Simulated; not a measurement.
The numbers below are computed, except where a source is named.
Species: the meitnerium ion Mt12+. Configuration: [Xe] 4f14 5d10 5f14 6s1 6p4 (not the ground configuration). Level of theory: scalar-relativistic Kohn-Sham, LDA (Slater exchange, Perdew-Wang correlation), spin-polarised, spherical densities, finite nucleus; open shells are filled with parallel spins first (spin-orbit coupling, left out, can overturn this in heavy ions); Fermi nuclear charge, rms radius 6.02 fm (estimated from 0.836 A^(1/3) + 0.57 fm) (a radial shooting solver on a logarithmic mesh with Libxc functionals).

Radial electron density D(r) = 4 pi r^2 rho(r):

```
   r/bohr * D(r) (the largest magnitude, 222, reaches the edge; | marks zero)
   0.0022 |                            *
 0.002911 |                                 *
 0.003883 |                                      *
 0.005138 |                                         *
 0.006853 |                                        *
 0.009067 |                                     *
  0.01209 |                                   *
    0.016 |                                    *
  0.02134 |                                             *
  0.02824 |                                                      *
  0.03766 |                                                     *
  0.04983 |                                             *
  0.06646 |                                             *
  0.08794 |                                                      *
   0.1164 |                                                 *
   0.1552 |                                     *
   0.2053 |                                         *
   0.2739 |                                   *
   0.3624 |                  *
   0.4833 |                *
   0.6395 |              *
   0.8529 |       *
    1.128 |   *
    1.505 |*
    1.991 *
    2.656 *
```

D(r) has 5 maxima, at r = 0.00570, 0.0326, 0.0945, 0.222, 0.519 bohr, and minima at 0.0129, 0.0580, 0.162, 0.429 bohr, inside which lie 1.78, 10.60, 30.34, 62.80 electrons.

Run time: the run behind this took 0.32 s (wall time) on one thread (processor not recorded).
